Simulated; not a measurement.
Born–Oppenheimer molecular dynamics of CH5BrZn (8 atoms, charge 0, multiplicity 1). It starts at the highest image of a converged band. Of that band: A vibrational analysis at the climbing image gives one clearly imaginary mode, 820i cm⁻¹, and a faint second one (25i cm⁻¹) that may be numerical noise or a soft torsion: probably a first-order saddle point.

All numbers below come from RKS CAM-B3LYP-D4/def2-mTZVP.

```json
{
 "ensemble": "NVE (velocity Verlet)",
 "time step": "0.5 fs",
 "steps asked": "200",
 "starting velocities drawn for": "300 K",
 "seed": "8659"
}
```

Frames 2.5 fs apart, positions in Å.

Velocities at 30.0 fs (Å/ps):

```
Zn 0.31 -1.49 2.08
H 8.13 12.57 18.28
C -0.02 -1.19 2.17
H -0.67 23.91 -12.46
Br -0.15 1.11 -2.11
H -7.95 -4.42 9.47
H -1.18 -13.49 -12.52
H -6.67 4.82 3.43
```

```xyz
8
Properties=species:S:1:pos:R:3 time_fs=30.0 energy_less_start_eV=0.085 T=191
Zn -0.253 -0.386 -0.305
H -0.713 -1.498 -1.414
C 0.406 -0.081 1.503
H -0.499 0.006 -2.619
Br -0.180 1.386 -2.553
H -0.150 0.609 2.094
H 1.423 0.375 1.480
H 0.492 -1.097 1.948
8
Properties=species:S:1:pos:R:3 time_fs=32.5 energy_less_start_eV=0.033 T=258
Zn -0.253 -0.391 -0.300
H -0.693 -1.452 -1.366
C 0.409 -0.083 1.508
H -0.509 0.036 -2.656
Br -0.180 1.390 -2.558
H -0.186 0.598 2.131
H 1.411 0.330 1.448
H 0.471 -1.068 1.958
8
Properties=species:S:1:pos:R:3 time_fs=35.0 energy_less_start_eV=0.053 T=233
Zn -0.252 -0.396 -0.294
H -0.680 -1.400 -1.337
C 0.411 -0.082 1.510
H -0.535 0.006 -2.704
Br -0.180 1.394 -2.563
H -0.217 0.570 2.163
H 1.411 0.286 1.423
H 0.447 -1.042 1.983
8
Properties=species:S:1:pos:R:3 time_fs=37.5 energy_less_start_eV=0.061 T=221
Zn -0.251 -0.401 -0.287
H -0.689 -1.370 -1.356
C 0.408 -0.077 1.513
H -0.563 -0.028 -2.756
Br -0.180 1.398 -2.569
H -0.214 0.529 2.165
H 1.442 0.266 1.415
H 0.426 -1.051 2.021
8
Properties=species:S:1:pos:R:3 time_fs=40.0 energy_less_start_eV=0.037 T=253
Zn -0.250 -0.406 -0.280
H -0.718 -1.366 -1.422
C 0.404 -0.074 1.515
H -0.578 -0.010 -2.803
Br -0.181 1.402 -2.574
H -0.197 0.518 2.161
H 1.462 0.262 1.434
H 0.415 -1.061 2.043
8
Properties=species:S:1:pos:R:3 time_fs=42.5 energy_less_start_eV=-0.043 T=355
Zn -0.249 -0.412 -0.272
H -0.755 -1.363 -1.499
C 0.405 -0.076 1.516
H -0.579 0.057 -2.841
Br -0.181 1.406 -2.580
H -0.189 0.562 2.171
H 1.444 0.263 1.478
H 0.413 -1.046 2.032
8
Properties=species:S:1:pos:R:3 time_fs=45.0 energy_less_start_eV=0.020 T=275
Zn -0.248 -0.420 -0.264
H -0.785 -1.338 -1.549
C 0.407 -0.078 1.520
H -0.584 0.115 -2.881
Br -0.181 1.410 -2.586
H -0.175 0.624 2.168
H 1.418 0.275 1.531
H 0.416 -1.030 2.010
8
Properties=species:S:1:pos:R:3 time_fs=47.5 energy_less_start_eV=-0.030 T=338
Zn -0.248 -0.428 -0.257
H -0.800 -1.285 -1.551
C 0.405 -0.076 1.525
H -0.608 0.114 -2.938
Br -0.181 1.415 -2.592
H -0.146 0.657 2.130
H 1.425 0.300 1.579
H 0.415 -1.048 2.008
8
Properties=species:S:1:pos:R:3 time_fs=50.0 energy_less_start_eV=-0.022 T=329
Zn -0.248 -0.437 -0.250
H -0.803 -1.215 -1.507
C 0.405 -0.071 1.532
H -0.641 0.088 -3.002
Br -0.181 1.421 -2.598
H -0.134 0.666 2.083
H 1.445 0.319 1.608
H 0.406 -1.069 2.027
8
Properties=species:S:1:pos:R:3 time_fs=52.5 energy_less_start_eV=-0.035 T=346
Zn -0.248 -0.446 -0.244
H -0.808 -1.151 -1.447
C 0.411 -0.067 1.538
H -0.662 0.102 -3.055
Br -0.180 1.427 -2.605
H -0.168 0.680 2.064
H 1.443 0.312 1.614
H 0.387 -1.048 2.049
8
Properties=species:S:1:pos:R:3 time_fs=55.0 energy_less_start_eV=-0.060 T=377
Zn -0.248 -0.455 -0.237
H -0.835 -1.120 -1.415
C 0.420 -0.062 1.545
H -0.663 0.170 -3.090
Br -0.180 1.432 -2.611
H -0.227 0.688 2.061
H 1.432 0.288 1.603
H 0.362 -0.996 2.079
8
Properties=species:S:1:pos:R:3 time_fs=57.5 energy_less_start_eV=-0.084 T=409
Zn -0.248 -0.465 -0.229
H -0.892 -1.133 -1.431
C 0.426 -0.054 1.550
H -0.664 0.243 -3.125
Br -0.180 1.438 -2.618
H -0.262 0.664 2.044
H 1.449 0.276 1.589
H 0.335 -0.960 2.131
```

Of the whole run (100 fs, mean temperature of the second half 445 K): The conserved energy stayed within 0.16 meV per atom of its start (net change 0.039 meV per atom), so the integration is sound. The kinetic energy rose, since the run started high on the potential surface and went downhill. It ends in pieces (BrH + CH4Zn), so much of that is their flight and rotation, not heat. A run of 0.1 ps of so small a system gives no equilibrium averages. The orbitals stay closed-shell, which can raise the energy where a bond breaks towards radicals; this wasn't checked here.

Run time: 11 min on 4 threads of Arm Neoverse N1, on a shared host, peak memory 0.3 GiB.
